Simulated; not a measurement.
Og, configuration [Rn] 5f14 6d9 7s2 7p6 7d1 (a chosen configuration; the ground configuration is not known). All-electron calculation, non-relativistic Kohn-Sham, B86b exchange with PBE correlation, spin-polarised, spherical densities, point nucleus; open shells are filled with parallel spins first (spin-orbit coupling, left out, can overturn this in heavy ions); relativity is left out, which matters for an element this heavy. Program: a radial shooting solver on a logarithmic mesh with Libxc functionals.

Normalised radial functions P(r) = r R(r), r in bohr:

```
   r/bohr * 7s down, o 7d up (the largest magnitude, 0.687, reaches the edge; | marks zero, & curves that meet)
0.0007114                             o*
 0.001187                             o*
 0.001981                             o *
 0.003305                             o *
 0.005515                             o  *
 0.009203                             o *
  0.01536                             &
  0.02562                          *  |o
  0.04276                         *   | o
  0.07135                             | o*
    0.119                             o   *
   0.1986                     *    o  |
   0.3315                             | o   *
   0.5531                             | &
   0.9229             *        o      |
     1.54                             |o                    *
     2.57                             |              o           *
    4.288                             |     *          o
    7.155                             *          o
    11.94                             *   o
    19.92                             *o
```

7s down: eigenvalue -18.460 eV, 6 radial nodes at r = 0.0161, 0.0588, 0.141, 0.290, 0.571, 1.18 bohr, <r> = 2.27 bohr, 90 % of the charge inside 3.22 bohr. 7d up: eigenvalue -0.774 eV, 4 radial nodes at r = 0.115, 0.282, 0.623, 1.51 bohr, <r> = 5.37 bohr, 90 % of the charge inside 9.00 bohr.

Timing: the calculation behind this took 0.41 s on one thread (processor not recorded).
